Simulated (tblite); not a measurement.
Compound: C4H12OSi2.
Bonds: O1–C2 (double), C2–C3, C3–C4, C4–Si5, Si5–C6, C6–Si7. Hydrogens: H8 on C2; H9, H10 on C3; H11, H12 on C4; H13, H14 on Si5; H15, H16 on C6; H17, H18, H19 on Si7.

Computed with GFN2-xTB (tblite), gas phase: L-BFGS steps from a force-field or distance-geometry start until the largest atomic force falls under 0.01 eV/Å.

Geometry at step 44:
```
atom  x, y, z in Å
O1     -3.2223    0.6354   -1.5555
C2     -2.9656   -0.4300   -1.0686
C3     -2.2086   -0.6342    0.2107
C4     -1.3292    0.5705    0.5297
Si5     0.2813    0.6800   -0.4992
C6      1.6193   -0.5206    0.1353
Si7     3.3980    0.1630    0.0710
H8     -3.3178   -1.3753   -1.5488
H9     -1.6486   -1.5697    0.1646
H10    -2.9868   -0.7673    0.9768
H11    -1.9334    1.4594    0.3387
H12    -1.1003    0.5757    1.5955
H13     0.7577    2.0548   -0.3316
H14     0.0021    0.4275   -1.9126
H15     1.5886   -1.4493   -0.4385
H16     1.4094   -0.7997    1.1696
H17     3.5074    1.5134    0.6330
H18     4.2720   -0.7126    0.8548
H19     3.8671    0.1883   -1.3171
```

Q: What forces act on the atoms?

A: 
```json
{"atom": "O1", "Fx (eV/Å)": "0.032", "Fy (eV/Å)": "-0.099", "Fz (eV/Å)": "-0.045"}
{"atom": "C2", "Fx (eV/Å)": "-0.053", "Fy (eV/Å)": "-0.105", "Fz (eV/Å)": "-0.126"}
{"atom": "C3", "Fx (eV/Å)": "-0.060", "Fy (eV/Å)": "-0.048", "Fz (eV/Å)": "-0.080"}
{"atom": "C4", "Fx (eV/Å)": "-0.051", "Fy (eV/Å)": "-0.028", "Fz (eV/Å)": "0.070"}
{"atom": "Si5", "Fx (eV/Å)": "-0.074", "Fy (eV/Å)": "0.067", "Fz (eV/Å)": "0.102"}
{"atom": "C6", "Fx (eV/Å)": "0.043", "Fy (eV/Å)": "0.020", "Fz (eV/Å)": "0.041"}
{"atom": "Si7", "Fx (eV/Å)": "0.003", "Fy (eV/Å)": "0.013", "Fz (eV/Å)": "-0.074"}
{"atom": "H8", "Fx (eV/Å)": "0.029", "Fy (eV/Å)": "0.160", "Fz (eV/Å)": "0.118"}
{"atom": "H9", "Fx (eV/Å)": "0.044", "Fy (eV/Å)": "0.024", "Fz (eV/Å)": "-0.015"}
{"atom": "H10", "Fx (eV/Å)": "0.089", "Fy (eV/Å)": "0.024", "Fz (eV/Å)": "-0.011"}
{"atom": "H11", "Fx (eV/Å)": "0.086", "Fy (eV/Å)": "0.013", "Fz (eV/Å)": "0.016"}
{"atom": "H12", "Fx (eV/Å)": "0.063", "Fy (eV/Å)": "-0.011", "Fz (eV/Å)": "0.021"}
{"atom": "H13", "Fx (eV/Å)": "0.017", "Fy (eV/Å)": "0.095", "Fz (eV/Å)": "-0.009"}
{"atom": "H14", "Fx (eV/Å)": "-0.021", "Fy (eV/Å)": "-0.056", "Fz (eV/Å)": "-0.052"}
{"atom": "H15", "Fx (eV/Å)": "-0.009", "Fy (eV/Å)": "0.052", "Fz (eV/Å)": "0.045"}
{"atom": "H16", "Fx (eV/Å)": "-0.037", "Fy (eV/Å)": "0.015", "Fz (eV/Å)": "-0.030"}
{"atom": "H17", "Fx (eV/Å)": "-0.091", "Fy (eV/Å)": "-0.067", "Fz (eV/Å)": "-0.010"}
{"atom": "H18", "Fx (eV/Å)": "0.026", "Fy (eV/Å)": "-0.064", "Fz (eV/Å)": "0.017"}
{"atom": "H19", "Fx (eV/Å)": "-0.035", "Fy (eV/Å)": "-0.003", "Fz (eV/Å)": "0.021"}
```

The largest, 0.20 eV/Å, acts on H8; the rms over all components is 0.059 eV/Å. The forces sum to zero within rounding, as they must for an isolated molecule in no field.

Q: Give the force on H8 in Eh/bohr and in nN.

A: 0.201 eV/Å ÷ 51.422 = 0.00391 Eh/bohr, and 0.201 eV/Å × 1.602 = 0.32 nN.

Q: How far is this geometry from the end of the optimisation?

A: 0.147 eV above it, and 0.998 Å rms away after alignment. The bonds farthest from their final lengths, with half the difference of the two atoms' forces along the bond (positive lengthens):

```csv
bond,now (Å),final (Å),force along bond (eV/Å)
Si5–H13,1.465,1.480,+0.02
C6–Si7,1.907,1.894,-0.02
C2–H8,1.117,1.107,-0.18
C2–C3,1.500,1.492,+0.01
C3–H10,1.100,1.094,-0.03
Si5–C6,1.906,1.900,+0.05
```

The angle farthest from its final value is C6–Si5–H14, 110.3° against 115.5°.

Of the 3 listed bonds off by 0.010 Å or more, this force points towards the final length in 3.

The cost below is that of the whole relaxation. Time: 2.9 s wall. Hardware: one thread, Arm Neoverse N1 (aarch64), no GPU, shared host.
